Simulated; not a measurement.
The radium ion Ra8+, 80 electrons, occupied as [Hg]. Method: scalar-relativistic Kohn-Sham, PBE, spin-polarised, spherical densities, finite nucleus; Fermi nuclear charge, rms radius 5.7211 fm; computed with a radial shooting solver on a logarithmic mesh with Libxc functionals.

Unscreened Slater integrals over Kohn-Sham orbitals (eV). They are taken over the spin-up orbitals.

| integral | value |
|---|---|
| F0(6s,6s) | 15.981 |
| F0(6s,5d) | 18.541 |
| G2(6s,5d) | 3.5054 |
| F0(6s,5p) | 19.159 |
| G1(6s,5p) | 1.8031 |
| F0(6s,5s) | 19.518 |
| G0(6s,5s) | 1.0931 |
| F0(5d,5d) | 25.109 |
| F2(5d,5d) | 13.379 |
| F4(5d,5d) | 9.1034 |
| F0(5d,5p) | 27.077 |
| F2(5d,5p) | 14.153 |
| G1(5d,5p) | 17.575 |
| G3(5d,5p) | 11.078 |
| F0(5d,5s) | 28.206 |
| G2(5d,5s) | 12.244 |
| F0(5p,5p) | 29.745 |
| F2(5p,5p) | 16.095 |
| F0(5p,5s) | 31.380 |
| G1(5p,5s) | 20.919 |
| F0(5s,5s) | 33.439 |

Timing: the run behind this needed 0.27 s on one thread (processor not recorded).
